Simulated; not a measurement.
Reactions of `[OH][AlH][SbH][Cl]`.

Gas-phase electronic energies from the program, PBE0-D4/def2-TZVP geometries. CBS: MP2 limit from def2 TZ/QZ plus the TZ coupled-cluster correction, frozen cores. This one scheme is used for every species. def2 core potentials past Kr. For Sb outer-core shells are correlated without core-valence functions, which leaves a few kJ/mol of doubt a bond. Scalar relativity is left out up to krypton. Each species was taken in one conformer, which may not be the lowest.

(1) Order these by ΔE at CCSD(T)/CBS, lowest first. (Best estimate.)
A. `[OH][AlH][SbH][Cl]` + H₂O → `[OH][AlH][OH]` + `[Cl][SbH2]`
B. `[OH][AlH][SbH][Cl]` + H₂ → `[Cl][SbH2]` + `[OH][AlH2]`
C. `[OH][AlH][SbH][Cl]` + `[F][ZnH]` → `[OH][AlH][Zn][F]` + `[Cl][SbH2]`
D. `[OH][AlH][SbH][Cl]` + `CO[SiH3]` → `[OH][AlH][CH2]O[SiH3]` + `[Cl][SbH2]`
E. `[OH][AlH][SbH][Cl]` + `C#CB(C)F` → `C[B](F)[SbH][Cl]` + `C#[C][AlH][OH]`
F. `[OH][AlH][SbH][Cl]` + `CN[SiH3]` → `C[NH][AlH][OH]` + `[SiH3][SbH][Cl]`

Largest T1 diagnostic: 0.018, for `[F][ZnH]`.

Results:

(1) A (-0.76 eV), F (-0.20 eV), C (+0.22 eV), E (+0.40 eV), B (+0.49 eV), D (+0.84 eV).

Wall-clock times of runs on species here (2 to 12 atoms): PBE0-D4/def2-TZVP relaxation (16 runs), 0.15 s to 3.2 min each; PBE0-D4/def2-TZVP vibrational analysis (15 runs), 0.15 s to 2.8 min each. They ran on 2 to 4 threads of various AMD EPYC, Arm Neoverse and Intel Xeon processors (where recorded). Some hosts were shared, and the program was a development build.
